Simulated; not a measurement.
`[F][Sn]([F])([SiH3])[Cl]` + `F/C(Br)=C/Br` → `F/C(Br)=C\[SiH3]` + `[F][Sn]([F])([Cl])[Br]`  (formal exchange of groups at the Si–Sn bond)

Isolated molecules relaxed with PBE0-D4/def2-TZVP; ΔE leaves out vibrations. CCSD(T)/CBS is the MP2 limit (def2-TZVPP, def2-QZVPP) plus CCSD(T) − MP2 in def2-TZVPP, frozen cores. Double bonds are as drawn, so ΔE can hold a change between cis and trans. DFT in def2-TZVPP. B3LYP here is the variant with VWN-RPA as its local correlation; programs differ in this. def2 core potentials past Kr. For Br, Sn outer-core shells are correlated without core-valence functions, which leaves a few kJ/mol of doubt a bond. Scalar relativity is left out up to krypton.

Problem. Is it downhill or uphill in electronic energy at CCSD(T)/CBS, and by how much? (Estimate.)

Solution. The calculation gave: Downhill: ΔE = -28.5 kcal/mol.

Problem. What do these levels give: PBE-D4, B3LYP-D4, ωB97X-V, B2PLYP, PBE, r2SCAN, PBE0, HF/def2-TZVPP, MP2/def2-TZVPP, HF/def2-QZVPP, MP2/def2-QZVPP, SCS-MP2/def2-QZVPP? (An estimate is asked.)

Solution. Computed: PBE-D4 -23.8, B3LYP-D4 -26.5, ωB97X-V -27.4, B2PLYP -27.7, PBE -23.8, r2SCAN -28.0, PBE0 -26.0, HF/def2-TZVPP -33.6, MP2/def2-TZVPP -27.9, HF/def2-QZVPP -34.1, MP2/def2-QZVPP -28.6, SCS-MP2/def2-QZVPP -28.8 kcal/mol.

Largest T1 diagnostic among the species: 0.014.

From PBE to PBE0 (25 % exact exchange), in def2-TZVPP and without D4, ΔE moves by −2.2 kcal/mol. In def2-TZVPP, CCSD(T) changes the Hartree–Fock value by +6.1 kcal/mol (the triples alone add +0.4 kcal/mol) and MP2 changes it by +5.8 kcal/mol.

Wall times of runs on species here (5 to 9 atoms): PBE-D4/def2-TZVPP single point (4 runs), 1.7 to 2.8 s each; B3LYP-D4/def2-TZVPP single point (4 runs), 3.5 to 5.5 s each; PBE0-D4/def2-TZVP relaxation (4 runs), 22 to 30 s each; CCSD(T)/def2-TZVPP single point (4 runs), 1.8 to 4.4 min each. They ran on 4 threads of various Arm Neoverse and Intel Xeon processors (where recorded). Some hosts were shared, so the times are rough. The program was a development build.
